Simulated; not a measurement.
The numbers below are computed, except where a source is named.
These are the eigenvalues of the occupied orbitals of an atom or ion with whole-number occupations (eV). Code: a radial shooting solver on a logarithmic mesh with Libxc functionals. Model: scalar-relativistic Kohn-Sham, PBE, spin-polarised, spherical densities, finite nucleus; Fermi nuclear charge, rms radius of each element as measured or else 0.836 A^(1/3) + 0.57 fm.

1s down: -135500.3
1s up: -135500.3
2s up: -25981.61
2s down: -25981.60
2p up: -21081.90
2p down: -21081.89
3s up: -6701.304
3s down: -6700.796
3p up: -5360.686
3p down: -5360.147
3d up: -4306.667
3d down: -4306.243
4s up: -1778.600
4s down: -1778.279
4p up: -1341.663
4p down: -1341.399
4d up: -940.3758
4d down: -940.0801
4f up: -529.4690
4f down: -528.9883
5s up: -416.1346
5s down: -414.5893
5p up: -277.2731
5p down: -275.2815
5d up: -141.6977
5d down: -139.3509
6s up: -71.3726
6s down: -69.2556
6p up: -39.1159
6p down: -37.6094
5f up: -19.3156
5f down: -17.0666

Which element is it, and in what charge state? The configuration may be excited. Open shells, if any, are filled with parallel spins first.

Answer. Z = 98, californium, charge +2: Cf2+ in [Rn] 5f10. The list shows which subshells hold electrons but not how many an open one holds; the 1s level, -4979.5 hartree, gives Z - s = 99.8 by -(Z - s)^2/2, which with screening and relativity narrows Z to a few neighbours, and the depths of the outer levels then fix element, charge and occupations together.

The calculation behind this took 0.4 s of wall time on one thread (processor not recorded).
